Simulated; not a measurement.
Start from `FC(F)(F)Br` and change one atom or group to get `FC(F)(F)[SiH2]Cl`.

PBE0-D4/def2-TZVP geometries, multiplicity 1.

Scalar relativity is left out up to krypton. Spin–orbit coupling is left out; it splits and shifts lone-pair levels of the heavy atoms by tenths of an eV.

| property | `FC(F)(F)Br` |
| --- | --- |
| HOMO–LUMO gap (PBE/def2-TZVPP) / eV | 5.86 |
| HOMO energy (PBE/def2-TZVPP) / eV | -7.75 |
| LUMO energy (PBE0/def2-TZVPP) / eV | -0.88 |
| HOMO–LUMO gap (ωB97M-V/def2-TZVPP) / eV | 12.80 |
| size of the dipole moment (ωB97M-V/def2-TZVPP) / D | 0.42 |
| zero-point energy (PBE0-D4/def2-TZVP) / kJ/mol | 38.3 |

(1) Give the same properties after the change, and the shifts. (An estimate is asked.)

Answers

(1) Computed: 
```
                                          property  `FC(F)(F)[SiH2]Cl`  shift
               HOMO–LUMO gap (PBE/def2-TZVPP) / eV                6.57   0.71
                 HOMO energy (PBE/def2-TZVPP) / eV               -7.87  -0.12
                LUMO energy (PBE0/def2-TZVPP) / eV               -0.40   0.48
           HOMO–LUMO gap (ωB97M-V/def2-TZVPP) / eV               13.07   0.27
size of the dipole moment (ωB97M-V/def2-TZVPP) / D                1.91   1.49
    zero-point energy (PBE0-D4/def2-TZVP) / kJ/mol                86.8   48.5
```

With PBE0 the HOMO falls by 0.18 eV and the LUMO rises by 0.48 eV, so the gap widens by about 0.66 eV. PBE moves the HOMO by -0.12 eV and ωB97M-V by -0.13 eV. The zero-point energy changes by 48.5 kJ/mol with +9 modes. Dipoles are sizes alone; their direction can turn.

Positive LUMOs are unbound, so they and the gaps depend on the basis.

Wall times of runs on species here (5 to 8 atoms): PBE0-D4/def2-TZVPP single point (2 runs), 1.4 to 4.9 s each; B97M-V/def2-TZVPP single point (2 runs), 3.7 to 13 s each; wB97M-V/def2-TZVPP single point (2 runs), 5.5 to 18 s each; PBE0-D4/def2-TZVP relaxation (2 runs), 11 to 41 s each; PBE0-D4/def2-TZVP vibrational analysis (2 runs), 26 s to 3.5 min each. They ran on 4 threads of Arm Neoverse N1 or Arm Neoverse V2. The hosts were shared, so the times are rough. The program was a development build.
